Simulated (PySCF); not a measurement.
Geometry:
```csv
atom,x (Å),y (Å),z (Å)
C1,2.918,0.750,-0.147
C2,2.214,-0.165,0.173
C3,1.326,-1.230,0.528
S4,-0.278,-1.114,-0.451
O5,-1.137,-2.148,0.123
C6,-0.819,0.483,0.327
C7,-2.162,0.872,-0.258
H8,3.556,1.538,-0.414
H9,1.061,-1.211,1.585
H10,1.751,-2.202,0.275
H11,-0.048,1.219,0.107
H12,-0.892,0.318,1.401
H13,-2.874,0.063,-0.110
H14,-2.072,1.064,-1.325
H15,-2.550,1.768,0.223
```

Geometry: GFN2-xTB; GIAO shifts from PySCF, gas phase, non-relativistic, averaged over equivalent atoms.

At KT2/pcSseg-1 (166 basis functions, 44 s wall time on 1 thread of an Arm Neoverse N1, shared host):
```json
{"atoms": "C1", "δ (ppm)": "74.8"}
{"atoms": "C2", "δ (ppm)": "73.0"}
{"atoms": "C6", "δ (ppm)": "58.1"}
{"atoms": "C3", "δ (ppm)": "51.2"}
{"atoms": "C7", "δ (ppm)": "10.8"}
{"atoms": "O5", "δ (ppm)": "96.2"}
{"atoms": "H10", "δ (ppm)": "3.76"}
{"atoms": "H11", "δ (ppm)": "3.46"}
{"atoms": "H9", "δ (ppm)": "3.26"}
{"atoms": "H12", "δ (ppm)": "2.24"}
{"atoms": "H8", "δ (ppm)": "2.03"}
{"atoms": "H13/H14/H15", "δ (ppm)": "1.45"}
```

Shifts are taken against calculated references (same method and geometry level): ¹³C (185.60 ppm) and ¹H (31.62 ppm) vs TMS; ¹⁷O (332.32 ppm) vs H2O.

**Question.** What do these become at PBE0/pcSseg-1?

**Answer.** 
```csv
atoms,δ at PBE0/pcSseg-1,change
C1,83.3,+8.5
C2,80.4,+7.4
C6,57.0,-1.1
C3,50.2,-1.0
C7,10.3,-0.5
O5,73.4,-22.8
H10,3.66,-0.10
H11,3.24,-0.22
H9,3.24,-0.02
H12,2.36,+0.12
H8,1.87,-0.16
H13/H14/H15,1.48,+0.03
```

Referencing at the same level of theory: ¹³C (σ = 186.93 ppm), ¹H (σ = 31.72 ppm) vs TMS; H2O for ¹⁷O (σ = 336.08 ppm).

The largest change is at O5 (S=O oxygen). Cost: 166 basis functions, 32 s wall time on 1 thread of an Arm Neoverse N1, shared host. The order of the carbon signals is the same at both levels.

Experimental scales use liquid or dissolved standards, which lie at an offset from isolated H2O (liquid H2O: subtract about 36 ppm).
